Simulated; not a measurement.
The numbers below are computed, except where a source is named.
Species: the californium ion Cf9+. Configuration: [Hg] 5f7 6p2.

Code: a radial shooting solver on a logarithmic mesh with Libxc functionals. Model: Dirac Kohn-Sham, LB94 model potential, spin-unpolarised, spherical densities, finite nucleus; open shells fill j = l - 1/2 first; Fermi nuclear charge, rms radius 5.84 fm (estimated from 0.836 A^(1/3) + 0.57 fm).

Energy parts (eV):
| part | energy |
|---|---|
| kinetic | 1144950.85 |
| electron-nucleus | -2350786.42 |
| Hartree | 320921.92 |
(The LB94 potential has no energy functional, so no total or exchange-correlation energy is given.)

Orbitals (lengths in bohr, moments of r in powers of bohr):
| orbital | occ. | eigenvalue (eV) | <1/r> |
|---|---|---|---|
| 1s1/2 | 2 | -135653.8 | 137.9 |
| 2s1/2 | 2 | -26102.63 | 35.42 |
| 2p1/2 | 2 | -25286.26 | 35.52 |
| 2p3/2 | 4 | -19982.72 | 24.57 |
| 3s1/2 | 2 | -6834.512 | 12.78 |
| 3p1/2 | 2 | -6448.877 | 12.73 |
| 3p3/2 | 4 | -5207.824 | 9.823 |
| 3d3/2 | 4 | -4590.429 | 9.731 |
| 3d5/2 | 6 | -4348.123 | 9.187 |
| 4s1/2 | 2 | -1910.564 | 5.474 |
| 4p1/2 | 2 | -1731.312 | 5.380 |
| 4p3/2 | 4 | -1399.163 | 4.382 |
| 4d3/2 | 4 | -1111.997 | 4.215 |
| 4d5/2 | 6 | -1052.253 | 4.023 |
| 4f5/2 | 6 | -674.5298 | 3.788 |
| 4f7/2 | 8 | -658.0498 | 3.716 |
| 5s1/2 | 2 | -544.4868 | 2.502 |
| 5p1/2 | 2 | -470.9277 | 2.396 |
| 5p3/2 | 4 | -384.4165 | 2.003 |
| 5d3/2 | 4 | -275.5926 | 1.793 |
| 5d5/2 | 6 | -262.6288 | 1.717 |
| 5f5/2 | 6 | -141.7872 | 1.312 |
| 5f7/2 | 1 | -139.6330 | 1.287 |
| 6s1/2 | 2 | -189.3675 | 1.123 |
| 6p1/2 | 2 | -164.5812 | 1.039 |
| 6p3/2 | 0 | -145.4127 | 0.9020 |

The highest occupied level is 5f7/2 at -139.63 eV. The configuration is held as typed, so some empty levels lie below it. For comparison, the ionisation energy in NIST's Atomic Spectra Database is 152 eV (theoretical). In exact Kohn-Sham theory the highest level is minus the ionisation energy, but local and semilocal functionals leave it too shallow, through self-interaction and a potential that decays too fast; potentials with the right tail come closer. The density falls to 0.001 e/bohr^3 at r = 2.60 bohr. Summed over all electrons, <r^2> = 29.28 bohr^2, which gives a Langevin (diamagnetic) susceptibility term of -23.2 x 10^-6 cm^3/mol. The electron density at the nucleus is 1.029e+07 e/bohr^3.

Beside tabulated values, note that spin-unpolarised runs miss the spin-polarisation part of the exchange energy of open shells.

Time and hardware: the calculation behind this needed 0.24 s (wall time) on one thread (processor not recorded).
